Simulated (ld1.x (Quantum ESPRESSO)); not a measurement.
# Pseudopotential generation for Ag (Z = 47): RRKJ, PBEsol, fully relativistic.

The input file (ld1.x (Quantum ESPRESSO) 7.5):

```
&input
   title='Ag', zed=47., rel=2, dft='PBESOL', iswitch=3,
   config='[Kr] 4d10 5s1 5p0', rel_dist='average',
   nld=5, rlderiv=1.60, eminld=-9.0, emaxld=5.0, deld=0.04
 /
 &inputp
   pseudotype=2, tm=.false., rho0=0.02, lloc=-1, rcloc=1.05,
   nlcc=.true., new_core_ps=.true., rcore=1.35,
   file_pseudopw='Ag.UPF', file_wfcaegen='ae.wfc', file_wfcncgen='nc.wfc', file_beta='beta', file_chi='chi'
 /
3
4S  1  0   2.00   0.00  1.40  1.40  0.0
4P  2  1   6.00   0.00  1.45  1.45  0.0
4D  3  2  10.00   0.00  1.35  1.35  0.0
 &test
   configts(1)='4s2 4p6 4d10 5s1 5p0'
 /
```

Command:

```bash
ld1.x < Ag.in > Ag.out
```

Resulting log (shortened: banner, matrices, multipoles, cross overlaps and the repeated all-electron block are left out):

```
Program LD1 v.7.5
     --------------------------- All-electron run ----------------------------

     Ag
     dirac relativistic calculation

     atomic number is 47.00
     dft =PBESOL   lsd =0 sic =0 latt =0  beta=0.20 tr2=1.0E-14
     Exchange-correlation= PBESOL
                           (   1   4  10   8   0   0   0)
     mesh =1237 r(mesh) =  99.46963 a.u. xmin = -7.00 dx = 0.01250
     1 Ry =  13.60569312 eV, c = 137.03599908

     n l j   nl                  e(Ry)          e(Ha)          e(eV)
     Spin orbit split results
     1 0 0.5 1S 1( 2.00)     -1859.6214      -929.8107    -25301.4382
     2 0 0.5 2S 1( 2.00)      -273.7494      -136.8747     -3724.5503
     2 1 0.5 2P 1( 2.00)      -254.4306      -127.2153     -3461.7049
     2 1 1.5 2P 1( 4.00)      -241.5553      -120.7777     -3286.5278
     3 0 0.5 3S 1( 2.00)       -50.1703       -25.0851      -682.6016
     3 1 0.5 3P 1( 2.00)       -42.4859       -21.2430      -578.0506
     3 1 1.5 3P 1( 4.00)       -40.2136       -20.1068      -547.1337
     4 0 0.5 4S 1( 2.00)        -6.9759        -3.4879       -94.9113
     4 1 0.5 4P 1( 2.00)        -4.5574        -2.2787       -62.0072
     4 1 1.5 4P 1( 4.00)        -4.1820        -2.0910       -56.8985
     3 2 1.5 3D 1( 4.00)       -26.5985       -13.2992      -361.8908
     3 2 2.5 3D 1( 6.00)       -26.1407       -13.0703      -355.6623
     4 2 1.5 4D 1( 4.00)        -0.5727        -0.2864        -7.7922
     4 2 2.5 4D 1( 6.00)        -0.5317        -0.2658        -7.2341
     5 0 0.5 5S 1( 1.00)        -0.3250        -0.1625        -4.4216
     5 1 0.5 5P 1( 0.00)        -0.0551        -0.0276        -0.7499
     5 1 1.5 5P 1( 0.00)        -0.0467        -0.0233        -0.6347
     Averaged results
     1 0     1S 1( 2.00)     -1859.6214      -929.8107    -25301.4382
     2 0     2S 1( 2.00)      -273.7494      -136.8747     -3724.5503
     2 1     2P 1( 6.00)      -245.8471      -122.9235     -3344.9202
     3 0     3S 1( 2.00)       -50.1703       -25.0851      -682.6016
     3 1     3P 1( 6.00)       -40.9710       -20.4855      -557.4393
     4 0     4S 1( 2.00)        -6.9759        -3.4879       -94.9113
     4 1     4P 1( 6.00)        -4.3071        -2.1536       -58.6014
     3 2     3D 1(10.00)       -26.3238       -13.1619      -358.1537
     4 2     4D 1(10.00)        -0.5481        -0.2741        -7.4574
     5 0     5S 1( 1.00)        -0.3250        -0.1625        -4.4216
     5 1     5P 1( 0.00)        -0.0495        -0.0247        -0.6731

     final scf error:  5.3E-15 reached in  26 iterations

     Etot =  -10629.419703 Ry,   -5314.709852 Ha, -144620.622561 eV

     Ekin =   11123.379180 Ry,    5561.689590 Ha,  151341.283618 eV
     Encl =  -25783.970607 Ry,  -12891.985304 Ha, -350808.791572 eV
     Eh   =    4324.915781 Ry,    2162.457890 Ha,   58843.476895 eV
     Exc  =    -293.744057 Ry,    -146.872029 Ha,   -3996.591502 eV

     normalization and overlap integrals

     s(1S/1S) =  1.000000  <r> =   0.0311  <r2> =    0.0013  r(max) =   0.0202
     s(2S/2S) =  1.000000  <r> =   0.1346  <r2> =    0.0214  r(max) =   0.1136
     s(2P/2P) =  1.000000  <r> =   0.1141  <r2> =    0.0160  r(max) =   0.0885
     s(2P/2P) =  1.000000  <r> =   0.1192  <r2> =    0.0173  r(max) =   0.0930
     s(3S/3S) =  1.000000  <r> =   0.3685  <r2> =    0.1555  r(max) =   0.3328
     s(3P/3P) =  1.000000  <r> =   0.3602  <r2> =    0.1509  r(max) =   0.3206
     s(3P/3P) =  1.000000  <r> =   0.3711  <r2> =    0.1600  r(max) =   0.3287
     s(4S/4S) =  1.000000  <r> =   0.9119  <r2> =    0.9434  r(max) =   0.8186
     s(4P/4P) =  1.000000  <r> =   0.9795  <r2> =    1.1012  r(max) =   0.8606
     s(4P/4P) =  1.000000  <r> =   1.0114  <r2> =    1.1749  r(max) =   0.8824
     s(3D/3D) =  1.000000  <r> =   0.3438  <r2> =    0.1410  r(max) =   0.2725
     s(3D/3D) =  1.000000  <r> =   0.3474  <r2> =    0.1437  r(max) =   0.2759
     s(4D/4D) =  1.000000  <r> =   1.4035  <r2> =    2.4510  r(max) =   1.0252
     s(4D/4D) =  1.000000  <r> =   1.4300  <r2> =    2.5530  r(max) =   1.0381
     s(5S/5S) =  1.000000  <r> =   3.1344  <r2> =   11.4671  r(max) =   2.4902
     s(5P/5P) =  1.000000  <r> =   5.1464  <r2> =   32.6826  r(max) =   3.6232
     s(5P/5P) =  1.000000  <r> =   5.4505  <r2> =   36.7307  r(max) =   3.8089

     ------------------------ End of All-electron run ------------------------

     --------------------- Generating NC pseudopotential ---------------------

      Generating local potential from pseudized AE potential:
      Matching radius rcloc =   1.0500

      Local pseudo, rcloc= 1.051 Estimated cut-off energy=    22.81 Ry

      Computing core charge for nlcc:

       r > 1.37 : true rho core
      Core charge pseudized with two Bessel functions
      Integrated core pseudo-charge :   0.77

     Fully relativistic calculation: |psi|^2

     Wfc 4S LC norm =  0.99955741 SC norm =  0.00044144 missing  0.00000115

     Wfc 4P LC norm =  0.99961568 SC norm =  0.00038362 missing  0.00000070

     Wfc 4P LC norm =  0.99963613 SC norm =  0.00036055 missing  0.00000333

     Wfc 4D LC norm =  0.99979211 SC norm =  0.00020779 missing  0.00000010

     Wfc 4D LC norm =  0.99979821 SC norm =  0.00018890 missing  0.00001289

      Wfc   4S  rcut= 1.384  Estimated cut-off energy=       28.27 Ry
      Using 4 Bessel functions for this wfc, rho(0) = 0.020
      This function has    0 nodes for 0 < r <    1.384

      Wfc   4P  rcut= 1.455  Estimated cut-off energy=       86.55 Ry
      This function has    0 nodes for 0 < r <    1.455

      Wfc   4P  rcut= 1.455  Estimated cut-off energy=       86.28 Ry
      This function has    0 nodes for 0 < r <    1.455

      Wfc   4D  rcut= 1.350  Estimated cut-off energy=      127.73 Ry
      This function has    0 nodes for 0 < r <    1.350

      Wfc   4D  rcut= 1.350  Estimated cut-off energy=      127.64 Ry
      This function has    0 nodes for 0 < r <    1.350

     ------------------- End of pseudopotential generation -------------------

     Computing logarithmic derivative in   1.59779
     Message from routine run_pseudo:
     Warning: convergence not achieved
     Computing logarithmic derivative in   1.59779
     Computing the partial wave expansion
     R is outside the sphere for l=    0 j= 0.50
     R is outside the sphere for l=    1 j= 0.50
     R is outside the sphere for l=    1 j= 1.50
     R is outside the sphere for l=    2 j= 1.50
     R is outside the sphere for l=    2 j= 2.50

     ---------------------- Testing the pseudopotential ----------------------

     Ag
     dirac relativistic calculation

     atomic number is 47.00   valence charge is 19.00
     dft =PBESOL   lsd =0 sic =0 latt =0  beta=0.20 tr2=1.0E-14
     mesh =1237 r(mesh) =  99.46963 xmin = -7.00 dx = 0.01250

     n l  j  nl             e AE (Ry)       e PS (Ry)    De AE-PS (Ry)
     1 0 0.5 4S   1( 2.00)       -6.97585       -6.97585       -0.00001
     2 1 0.5 4P   1( 2.00)       -4.55745       -4.55744       -0.00000
     2 1 1.5 4P   1( 4.00)       -4.18196       -4.18196        0.00000
     3 2 1.5 4D   1( 4.00)       -0.57272       -0.57270       -0.00001
     3 2 2.5 4D   1( 6.00)       -0.53170       -0.53172        0.00002
     2 0 0.5 5S   1( 1.00)       -0.32498       -0.40126        0.07628  !
     3 1 0.5 5P   1( 0.00)       -0.05511       -0.05796        0.00285
     3 1 1.5 5P   1( 0.00)       -0.04665       -0.04888        0.00222

     eps = 4.0E-11  iter =201

     Etot =  -10629.419703 Ry,   -5314.709852 Ha, -144620.622561 eV
     Etotps =  -295.641313 Ry,    -147.820657 Ha,   -4022.404984 eV

     Ekin =     107.889326 Ry,      53.944663 Ha,    1467.909055 eV
     Encl =    -675.761280 Ry,    -337.880640 Ha,   -9194.200596 eV
     Ehrt =     258.476015 Ry,     129.238008 Ha,    3516.745346 eV
     Ecxc =     -27.727572 Ry,     -13.863786 Ha,    -377.252842 eV
     (Ecc =      -0.095951 Ry,      -0.047975 Ha,      -1.305474 eV)
     Epseu=      41.482198 Ry,      20.741099 Ha,     564.394054 eV

     ---------------------- End of pseudopotential test ----------------------
```

The potential misses its own reference levels by up to 1.0 eV, so it is not fit for use. ld1.x takes every shell without a wave as core, so the model core holds the 5s electrons as well and exchange and correlation see them twice. This cancels in the reference configuration, but the file is broken for other ones, and its errors say nothing about a proper core correction.

Generation and configuration tests took about 6 s on one core of a shared server CPU.

Transferability test of the new file with ld1.x, input:

```
&input
   title='Ag', zed=47., rel=2, dft='PBESOL', iswitch=2,
   config='[Kr] 4d10 5s1 5p0', rel_dist='average'
 /
 &test
   file_pseudo='Ag.UPF', nconf=8,
   configts(1)='4s2 4p6 4d10 5s1 5p0',
   configts(2)='4s2 4p6 4d10 5s0 5p0',
   configts(3)='4s2 4p6 4d9 5s0 5p0',
   configts(4)='4s2 4p6 4d8 5s0 5p0',
   configts(5)='4s2 4p6 4d10 5s0 5p1',
   configts(6)='4s2 4p6 4d9 5s2 5p0',
   configts(7)='4s2 4p6 4d9 5s1 5p1',
   configts(8)='4s1 4p6 4d10 5s1 5p0'
 /
```

```bash
ld1.x < Ag.test.in > Ag.test.out
```

Pseudopotential blocks of its output, shortened (energy terms left out; the distinct warnings before each block abridged to one line each):

```
     Warning: convergence not achieved
     ---------------------- Testing the pseudopotential ----------------------

     n l  j  nl             e AE (Ry)       e PS (Ry)    De AE-PS (Ry)
     1 0 0.5 4S   1( 2.00)       -6.97585       -6.97585       -0.00001
     2 1 0.5 4P   1( 2.00)       -4.55745       -4.55744       -0.00000
     2 1 1.5 4P   1( 4.00)       -4.18196       -4.18196        0.00000
     3 2 1.5 4D   1( 4.00)       -0.57272       -0.57270       -0.00001
     3 2 2.5 4D   1( 6.00)       -0.53170       -0.53172        0.00002
     2 0 0.5 5S   1( 1.00)       -0.32498       -0.40126        0.07628  !
     3 1 0.5 5P   1( 0.00)       -0.05511       -0.05796        0.00285
     3 1 1.5 5P   1( 0.00)       -0.04665       -0.04888        0.00222

     eps = 2.3E-11  iter =201

     Etot =  -10629.419703 Ry,   -5314.709852 Ha, -144620.622561 eV
     Etotps =  -295.641313 Ry,    -147.820657 Ha,   -4022.404984 eV

     ---------------------- End of pseudopotential test ----------------------

          ---------------------- Testing the pseudopotential ----------------------

     n l  j  nl             e AE (Ry)       e PS (Ry)    De AE-PS (Ry)
     1 0 0.5 4S   1( 2.00)       -7.57951       -7.66619        0.08668  !
     2 1 0.5 4P   1( 2.00)       -5.16304       -5.24616        0.08312  !
     2 1 1.5 4P   1( 4.00)       -4.78841       -4.86957        0.08116  !
     3 2 1.5 4D   1( 4.00)       -1.17492       -1.24314        0.06822  !
     3 2 2.5 4D   1( 6.00)       -1.13317       -1.20080        0.06763  !
     2 0 0.5 5S   1( 0.00)       -0.82559       -0.98549        0.15990  !
     3 1 0.5 5P   1( 0.00)       -0.46713       -0.51726        0.05012  !
     3 1 1.5 5P   1( 0.00)       -0.44740       -0.49596        0.04856  !

     eps = 4.9E-15  iter = 16

     Etot =  -10628.850270 Ry,   -5314.425135 Ha, -144612.875024 eV
     Etotps =  -294.958590 Ry,    -147.479295 Ha,   -4013.116062 eV
     dEtot_ae =       0.569433 Ry
     dEtot_ps =       0.682723 Ry,   Delta E=      -0.113290 Ry

     ---------------------- End of pseudopotential test ----------------------

          ---------------------- Testing the pseudopotential ----------------------

     n l  j  nl             e AE (Ry)       e PS (Ry)    De AE-PS (Ry)
     1 0 0.5 4S   1( 2.00)       -8.63095       -8.73236        0.10141  !
     2 1 0.5 4P   1( 2.00)       -6.20507       -6.30295        0.09788  !
     2 1 1.5 4P   1( 4.00)       -5.82616       -5.92205        0.09589  !
     3 2 1.5 4D   1( 3.60)       -2.15010       -2.23345        0.08335  !
     3 2 2.5 4D   1( 5.40)       -2.10460       -2.18741        0.08281  !
     2 0 0.5 5S   1( 0.00)       -1.52179       -1.77941        0.25763  !
     3 1 0.5 5P   1( 0.00)       -1.06603       -1.14169        0.07566  !
     3 1 1.5 5P   1( 0.00)       -1.03228       -1.10598        0.07370  !

     eps = 8.0E-15  iter = 31

     Etot =  -10627.224872 Ry,   -5313.612436 Ha, -144590.760362 eV
     Etotps =  -293.257263 Ry,    -146.628631 Ha,   -3989.968324 eV
     dEtot_ae =       2.194831 Ry
     dEtot_ps =       2.384051 Ry,   Delta E=      -0.189219 Ry

     ---------------------- End of pseudopotential test ----------------------

          Warning: n=2, l=0 expected 1 nodes, found 2
     ---------------------- Testing the pseudopotential ----------------------

     n l  j  nl             e AE (Ry)       e PS (Ry)    De AE-PS (Ry)
     1 0 0.5 4S   1( 2.00)       -9.81327       -9.92356        0.11029  !
     2 1 0.5 4P   1( 2.00)       -7.37378       -7.48110        0.10732  !
     2 1 1.5 4P   1( 4.00)       -6.98864       -7.09409        0.10546  !
     3 2 1.5 4D   1( 3.20)       -3.24262       -3.33622        0.09360  !
     3 2 2.5 4D   1( 4.80)       -3.19324       -3.28638        0.09313  !
     2 0 0.5 5S   1( 0.00)       -2.30112       -2.70625        0.40514  !
     3 1 0.5 5P   1( 0.00)       -1.76146       -1.86179        0.10033  !
     3 1 1.5 5P   1( 0.00)       -1.71374       -1.81182        0.09808  !

     eps = 7.3E-15  iter = 21

     Etot =  -10624.565732 Ry,   -5312.282866 Ha, -144554.580919 eV
     Etotps =  -290.509620 Ry,    -145.254810 Ha,   -3952.584744 eV
     dEtot_ae =       4.853971 Ry
     dEtot_ps =       5.131693 Ry,   Delta E=      -0.277722 Ry

     ---------------------- End of pseudopotential test ----------------------

          ---------------------- Testing the pseudopotential ----------------------

     n l  j  nl             e AE (Ry)       e PS (Ry)    De AE-PS (Ry)
     1 0 0.5 4S   1( 2.00)       -7.12498       -7.18007        0.05509  !
     2 1 0.5 4P   1( 2.00)       -4.70755       -4.75941        0.05185  !
     2 1 1.5 4P   1( 4.00)       -4.33251       -4.38257        0.05006  !
     3 2 1.5 4D   1( 4.00)       -0.71971       -0.75775        0.03803  !
     3 2 2.5 4D   1( 6.00)       -0.67825       -0.71571        0.03747  !
     2 0 0.5 5S   1( 0.00)       -0.42450       -0.53611        0.11161  !
     3 1 0.5 5P   1( 0.33)       -0.13093       -0.14046        0.00953  !
     3 1 1.5 5P   1( 0.67)       -0.11996       -0.12741        0.00745  !

     eps = 3.0E-15  iter = 30

     Etot =  -10629.131178 Ry,   -5314.565589 Ha, -144616.696969 eV
     Etotps =  -295.266567 Ry,    -147.633283 Ha,   -4017.306299 eV
     dEtot_ae =       0.288526 Ry
     dEtot_ps =       0.374746 Ry,   Delta E=      -0.086221 Ry

     ---------------------- End of pseudopotential test ----------------------

          ---------------------- Testing the pseudopotential ----------------------

     n l  j  nl             e AE (Ry)       e PS (Ry)    De AE-PS (Ry)
     1 0 0.5 4S   1( 2.00)       -7.27916       -7.15278       -0.12637  !
     2 1 0.5 4P   1( 2.00)       -4.85177       -4.73240       -0.11938  !
     2 1 1.5 4P   1( 4.00)       -4.47222       -4.35750       -0.11472  !
     3 2 1.5 4D   1( 3.60)       -0.81352       -0.72736       -0.08616  !
     3 2 2.5 4D   1( 5.40)       -0.76959       -0.68484       -0.08475  !
     2 0 0.5 5S   1( 2.00)       -0.41107       -0.48338        0.07231  !
     3 1 0.5 5P   1( 0.00)       -0.09664       -0.07928       -0.01737  !
     3 1 1.5 5P   1( 0.00)       -0.08380       -0.06743       -0.01637  !

     eps = 4.7E-15  iter =130

     Etot =  -10629.121881 Ry,   -5314.560940 Ha, -144616.570477 eV
     Etotps =  -295.463821 Ry,    -147.731911 Ha,   -4019.990079 eV
     dEtot_ae =       0.297823 Ry
     dEtot_ps =       0.177492 Ry,   Delta E=       0.120330 Ry

     ---------------------- End of pseudopotential test ----------------------

          Warning: convergence not achieved
     ---------------------- Testing the pseudopotential ----------------------

     n l  j  nl             e AE (Ry)       e PS (Ry)    De AE-PS (Ry)
     1 0 0.5 4S   1( 2.00)       -7.41598       -7.36858       -0.04740  !
     2 1 0.5 4P   1( 2.00)       -4.98897       -4.94494       -0.04402  !
     2 1 1.5 4P   1( 4.00)       -4.60958       -4.56771       -0.04187  !
     3 2 1.5 4D   1( 3.60)       -0.94635       -0.91703       -0.02932  !
     3 2 2.5 4D   1( 5.40)       -0.90202       -0.87333       -0.02869  !
     2 0 0.5 5S   1( 1.00)       -0.49880       -0.61913        0.12032  !
     3 1 0.5 5P   1( 0.33)       -0.16367       -0.16025       -0.00342
     3 1 1.5 5P   1( 0.67)       -0.14828       -0.14413       -0.00414

     eps = 1.1E-12  iter =201

     Etot =  -10628.787424 Ry,   -5314.393712 Ha, -144612.019958 eV
     Etotps =  -295.022076 Ry,    -147.511038 Ha,   -4013.979825 eV
     dEtot_ae =       0.632280 Ry
     dEtot_ps =       0.619238 Ry,   Delta E=       0.013042 Ry

     ---------------------- End of pseudopotential test ----------------------

          ---------------------- Testing the pseudopotential ----------------------

     n l  j  nl             e AE (Ry)       e PS (Ry)    De AE-PS (Ry)
     1 0 0.5 4S   1( 1.00)       -8.04499       -7.97134       -0.07365  !
     2 1 0.5 4P   1( 2.00)       -5.60687       -5.54016       -0.06671  !
     2 1 1.5 4P   1( 4.00)       -5.22198       -5.15859       -0.06339  !
     3 2 1.5 4D   1( 4.00)       -1.51942       -1.47487       -0.04455  !
     3 2 2.5 4D   1( 6.00)       -1.47293       -1.42946       -0.04347  !
     2 0 0.5 5S   1( 1.00)       -0.94706       -1.13455        0.18749  !
     3 1 0.5 5P   1( 0.00)       -0.55089       -0.56213        0.01124  !
     3 1 1.5 5P   1( 0.00)       -0.52686       -0.53756        0.01070  !

     eps = 5.1E-15  iter = 54

     Etot =  -10621.926421 Ry,   -5310.963210 Ha, -144518.671256 eV
     Etotps =  -288.182319 Ry,    -144.091160 Ha,   -3920.920196 eV
     dEtot_ae =       7.493283 Ry
     dEtot_ps =       7.458994 Ry,   Delta E=       0.034288 Ry

     ---------------------- End of pseudopotential test ----------------------
```
